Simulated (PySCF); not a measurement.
Predicted microwave data (PBE0-D3(BJ)/def2-SVP geometry optimisation, gas phase in PySCF) for one isomer of C4H5B:

- Rotational constants: A = 10233, B = 3976, C = 2864 MHz
- Dipole components: |μa| = 0.18 D, |μb| = 1.16 D, |μc| = 0.00 D
- Inertial defect: 0.00 u·Å²
- κ: -0.70

Question: Which candidate fits, each taken in the one conformer that was computed?
A. `B1C=CC=C1`
B. `B/C=C\C#C`
C. `BC(=C)C#C`
D. `[CH:1]#[C:2][BH:3][CH:4]=[CH2:5]` with C2–B3–C4–C5 0°
E. `BC#CC=C`

Answer: C. It is BC(=C)C#C, an asymmetric top, point group Cs. The candidates at the same level (rigid rotor, commonest isotopes):

| SMILES | A (MHz) | B (MHz) | C (MHz) | μa (D) | μb (D) | μc (D) | Δ (u·Å²) | point group | rotor |
| --- | --- | --- | --- | --- | --- | --- | --- | --- | --- |
| C#CBC=C | 12816 | 3191 | 2555 | 0.33 | 1.30 | 0.00 | 0.00 | Cs | asymmetric top |
| B1C=CC=C1 | 9171 | 7654 | 4172 | 0.00 | 1.01 | 0.00 | 0.00 | C2v | asymmetric top |
| B/C=C\C#C | 12771 | 3394 | 2682 | 0.99 | 1.00 | 0.00 | 0.00 | Cs | asymmetric top |
| BC(=C)C#C | 10233 | 3976 | 2864 | 0.18 | 1.16 | 0.00 | 0.00 | Cs | asymmetric top |
| BC#CC=C | 36125 | 2235 | 2105 | 2.36 | 0.02 | 0.00 | 0.00 | Cs | near-prolate asymmetric top |

`BC#CC=C` has A 253 % too high; `B1C=CC=C1` has B 92 % too high; `B/C=C\C#C` has A 25 % too high; `C#CBC=C` has A 25 % too high. In the right answer the mirror of this Cs structure is the ab plane, so μc vanishes by symmetry. No structure here is proved a minimum.

Cost: 5 timed runs behind this (PBE0-D3(BJ)/def2-SVP geometry optimisation; inputs of 10 atoms) needed 7.9 to 63 s of wall time each (median 17 s), on one thread of various Arm Neoverse and Intel Xeon processors (where recorded). Some hosts were shared with other jobs, which can slow a run.
